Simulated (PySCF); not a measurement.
Isomers of C2H9N3Si2.

All values: CAM-B3LYP/def2-SVPD (PySCF) at GFN2-xTB geometries, gas phase, one conformer each. Core orbitals are frozen in the response; Δα² is half the sum of the squared differences of the principal polarisabilities.

Problem. Rank by dipole moment, highest first.
A. `[N:1]#[C:2][SiH2:3][CH2:4][SiH:5]([NH2:6])[NH2:7]` with C2–Si3–C4–Si5 -56°, Si3–C4–Si5–N6 57°, C4–Si5–N6–H -71° and 63°, C4–Si5–N7–H -57° and 169°
B. `[CH3:1][NH:2][Si@@H:3]([C:4]#[N:5])[SiH2:6][NH2:7]` with C1–N2–Si3–C4 -77°, N2–Si3–Si6–N7 -79°, Si3–Si6–N7–H -45° and 177°
C. `[N:1]#[C:2][SiH2:3][CH2:4][NH:5][SiH2:6][NH2:7]` with C2–Si3–C4–N5 180°, Si3–C4–N5–Si6 152°, C4–N5–Si6–N7 178°, N5–Si6–N7–H -177° and 50°
D. `[N:1]#[C:2][Si@H:3]([NH2:4])[NH:5][CH2:6][SiH3:7]` with C2–Si3–N4–H -63° and 75°, C2–Si3–N5–C6 -47°, Si3–N5–C6–Si7 152°

Solution. C (4.64 D), A (4.03 D), D (3.66 D), B (3.23 D).

Problem. Rank by HOMO energy, highest first.
A. `[N:1]#[C:2][CH2:3][Si@H:4]([NH2:5])[NH:6][SiH3:7]` with C2–C3–Si4–N5 -56°, C3–Si4–N5–H -178° and 45°, C3–Si4–N6–Si7 -74°
B. `[CH3:1][NH:2][Si@@H:3]([C:4]#[N:5])[SiH2:6][NH2:7]` with C1–N2–Si3–C4 -77°, N2–Si3–Si6–N7 -79°, Si3–Si6–N7–H -45° and 177°
C. `[CH3:1][NH:2][Si@H:3]([NH2:4])[SiH2:5][C:6]#[N:7]` with C1–N2–Si3–N4 178°, N2–Si3–N4–H 49° and -176°, N2–Si3–Si5–C6 -179°
D. `[N:1]#[C:2][SiH2:3][CH2:4][SiH:5]([NH2:6])[NH2:7]` with C2–Si3–C4–Si5 -56°, Si3–C4–Si5–N6 57°, C4–Si5–N6–H -71° and 63°, C4–Si5–N7–H -57° and 169°

Solution. C (-8.38 eV), B (-8.65 eV), D (-8.85 eV), A (-9.00 eV).

All values together:

| SMILES | μ (D) | HOMO (eV) | LUMO (eV) | α (Å³) | Δα (Å³) |
| --- | --- | --- | --- | --- | --- |
| CN[Si@H](N)[SiH2]C#N | 4.74 | -8.38 | 0.32 | 14.42 | 4.70 |
| N#C[Si@H](N)NC[SiH3] | 3.66 | -8.56 | 0.47 | 13.97 | 3.15 |
| N#CC[Si@H](N)N[SiH3] | 4.11 | -9.00 | 0.70 | 13.69 | 4.94 |
| N#C[SiH2]C[SiH](N)N | 4.03 | -8.85 | 0.59 | 13.67 | 2.38 |
| N#C[SiH2]CN[SiH2]N | 4.64 | -8.49 | 0.49 | 14.13 | 5.96 |
| CN[Si@@H](C#N)[SiH2]N | 3.23 | -8.65 | 0.17 | 14.08 | 1.67 |

Conformers: `[CH3:1][NH:2][Si@H:3]([NH2:4])[SiH2:5][C:6]#[N:7]` with C1–N2–Si3–N4 178°, N2–Si3–N4–H 49° and -176°, N2–Si3–Si5–C6 -179°; `[N:1]#[C:2][Si@H:3]([NH2:4])[NH:5][CH2:6][SiH3:7]` with C2–Si3–N4–H -63° and 75°, C2–Si3–N5–C6 -47°, Si3–N5–C6–Si7 152°; `[N:1]#[C:2][CH2:3][Si@H:4]([NH2:5])[NH:6][SiH3:7]` with C2–C3–Si4–N5 -56°, C3–Si4–N5–H -178° and 45°, C3–Si4–N6–Si7 -74°; `[N:1]#[C:2][SiH2:3][CH2:4][SiH:5]([NH2:6])[NH2:7]` with C2–Si3–C4–Si5 -56°, Si3–C4–Si5–N6 57°, C4–Si5–N6–H -71° and 63°, C4–Si5–N7–H -57° and 169°; `[N:1]#[C:2][SiH2:3][CH2:4][NH:5][SiH2:6][NH2:7]` with C2–Si3–C4–N5 180°, Si3–C4–N5–Si6 152°, C4–N5–Si6–N7 178°, N5–Si6–N7–H -177° and 50°; `[CH3:1][NH:2][Si@@H:3]([C:4]#[N:5])[SiH2:6][NH2:7]` with C1–N2–Si3–C4 -77°, N2–Si3–Si6–N7 -79°, Si3–Si6–N7–H -45° and 177°.

Timing: 6 timed runs behind this (TDDFT CAM-B3LYP/def2-SVPD; inputs of 16 atoms) took 53 s to 1.9 min of wall time each (median 96 s), on one thread of various Arm Neoverse and Intel Xeon processors. The hosts were shared with other jobs, which can slow a run.
